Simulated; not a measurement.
Calculated with an electronic-structure code (gas phase, PBE0-D4/def2-TZVP geometries, no zero-point term in ΔE). CBS: MP2 limit from def2 TZ/QZ plus the TZ coupled-cluster correction, frozen cores. This one scheme is used for every species. Each species was taken in one conformer, which may not be the lowest. Close contacts that the SMILES don't draw, and that count in the energies: F···Al 2.04 Å in `[OH][AlH][S]BF`.

Reaction (cleavage of the B–B bond): `FBBF` + `[OH][AlH][SH]` → `[OH][AlH][S]BF` + `BF`

```csv
species,HF/def2-QZVPP energy (Eh)
`FBBF`,-249.60811
`[OH][AlH][SH]`,-716.24110
`[OH][AlH][S]BF`,-840.50493
`BF`,-125.38579
```

Problem. Work out ΔE.

Solution. ΔE = (-840.50493) + (-125.38579) − (-249.60811) − (-716.24110) = -0.04151 Eh = -26.0 kcal/mol. CCSD(T)/CBS gives -31.7 kcal/mol.

Largest T1 diagnostic among the species: 0.014.

In def2-TZVPP, CCSD(T) changes the Hartree–Fock value by −5.6 kcal/mol (the triples alone add −1.4 kcal/mol) and MP2 changes it by −8.3 kcal/mol. The D4 term adds −1.6 kcal/mol with B3LYP and −0.8 kcal/mol with PBE0; it sums over pairs of atoms, weighted by their polarisabilities, and B3LYP, whose exchange is more repulsive, gets the larger term. Leaving LDA and LC-ωPBE aside and taking each functional with its dispersion term where it has one, the values, not all of them listed here, spread over 3.8 kcal/mol, from r2SCAN-D4 to BLYP-D4. LDA lies −3.5 kcal/mol from PBE without D4.

B3LYP here is the variant with VWN-RPA as its local correlation; programs differ in this.

Wall times of runs on species here (4 to 8 atoms): BLYP-D4/def2-TZVPP single point (4 runs), 0.3 to 3.5 s each; r2SCAN-D4/def2-TZVPP single point (4 runs), 0.7 to 8 s each; MP2/def2-QZVPP single point (3 runs), 7 to 28 s each; PBE0-D4/def2-TZVP vibrational analysis (4 runs), 2.1 s to 2.9 min each. They ran on 2 threads of Arm Neoverse V1 or Arm Neoverse V2 (where recorded). Some hosts were shared, and the program was a development build.
